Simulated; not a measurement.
Correlation energies from several functionals, in hartree. Species: Ho12+ [Kr] 4d10 4f7 5s2; Cm3+ [Rn] 5f7. Calculated with a radial shooting solver on a logarithmic mesh with Libxc functionals: non-relativistic Kohn-Sham, r2SCAN, spin-polarised, spherical densities, point nucleus; meta-GGA in the generalised Kohn-Sham scheme. Every spin shell is full or empty, so the densities are truly spherical. Functionals are evaluated on that one density, not self-consistently.

functional    Ho12+     Cm3+
PW92        -5.9302  -10.022
PZ          -5.9244  -10.026
Chachiyo    -5.8582  -9.9123
LYP         -3.0141  -5.1383
AM05        -5.5654  -9.4836
TPSS        -3.3017  -5.9743
SCAN        -3.3099  -6.0225
r2SCAN      -3.3199  -6.0325
B95         -4.1894  -7.4820
Tao-Mo      -3.2167  -5.8630

Of two timed runs behind this, the shorter needed 0.3 s of wall time and the longer 0.41 s, on one thread (processor not recorded).
